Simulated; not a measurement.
Reaction (ligand exchange at the Si–C bond): `[SiH3]C1CB1Cl` + `CC(C)S` → `CC(C)S[SiH3]` + `ClB1CC1`

Program: an electronic-structure code. Geometries: PBE0-D4/def2-TZVP. ΔE: electronic, gas phase. CCSD(T)/CBS adds triple-zeta CCSD(T) − MP2 to the extrapolated MP2 energy (def2 sets, frozen cores). Each species was taken in one conformer, which may not be the lowest.

`[SiH3]C1CB1Cl`:

Cartesian coordinates in Å:
```
Si -0.451 -1.518 -0.059
C 0.624 -0.016 0.107
C 0.184 1.288 -0.659
B 0.142 1.206 0.850
Cl -0.151 1.964 2.360
H -0.187 -2.484 1.039
H -0.227 -2.203 -1.362
H -1.876 -1.092 0.002
H 1.691 -0.233 0.126
H -0.719 1.222 -1.260
H 0.968 1.865 -1.144
```

`CC(C)S`:

```xyz
12

C     0.989    0.535   -0.711
C    -0.426    0.200   -0.276
C    -0.519   -1.163    0.385
S    -1.144    1.511    0.767
H     1.033    1.507   -1.204
H     1.660    0.562    0.152
H     1.365   -0.225   -1.403
H    -1.083    0.217   -1.153
H    -0.159   -1.942   -0.295
H     0.099   -1.196    1.286
H    -1.545   -1.397    0.671
H    -0.270    1.390    1.781
```

`CC(C)S[SiH3]`:

```xyz
15

C    -0.153   -0.362    1.404
C    -0.382    0.457    0.149
C    -1.748    1.120    0.144
S    -0.272   -0.570   -1.374
Si    1.816   -0.940   -1.470
H    -0.899   -1.156    1.485
H    -0.233    0.277    2.288
H     0.835   -0.827    1.414
H     0.389    1.227    0.061
H    -1.853    1.761    1.023
H    -1.892    1.730   -0.749
H    -2.542    0.369    0.177
H     2.057   -1.576   -2.789
H     2.306   -1.846   -0.396
H     2.571    0.338   -1.366
```

`ClB1CC1`:

Cartesian coordinates in Å:
```
Cl -1.471 -0.548 2.131
B -0.517 -0.192 0.749
C 0.048 0.836 -0.207
C 0.359 -0.684 -0.383
H -0.588 1.299 -0.955
H 0.872 1.476 0.098
H -0.081 -1.181 -1.243
H 1.379 -1.005 -0.189
```

```json
{"level": "MP2/def2-QZVPP", "ΔE (eV)": "-0.40"}
{"level": "CCSD/CBS(def2)", "ΔE (eV)": "-0.39"}
```

(1) What does CCSD(T)/CBS give? (Estimate.)

Largest T1 diagnostic among the species: 0.012.

Answers

(1) The calculation gave: -0.40 eV. The listed levels differ from it by 0.00, 0.01 eV.

CCSD(T)/CBS has its own doubt, a few kJ/mol and more with outer-core shells, so smaller differences from it don't rank the levels.

Wall-clock times of runs on species here (8 to 15 atoms): MP2/def2-QZVPP single point (4 runs), 4 to 22 s each on 2 to 4 threads, plus one NVIDIA H100 GPU for one of the runs; PBE0-D4/def2-TZVP relaxation (4 runs), 10 to 30 s each on 2 to 4 threads, plus one NVIDIA H100 GPU for one of the runs; PBE0-D4/def2-TZVP vibrational analysis (2 runs), 93 s to 1.8 min each on 2 to 4 threads. They ran on AMD EPYC 7R13 or Arm Neoverse V1 (where recorded). Some hosts and some GPUs were shared with other jobs. The program was a development build.
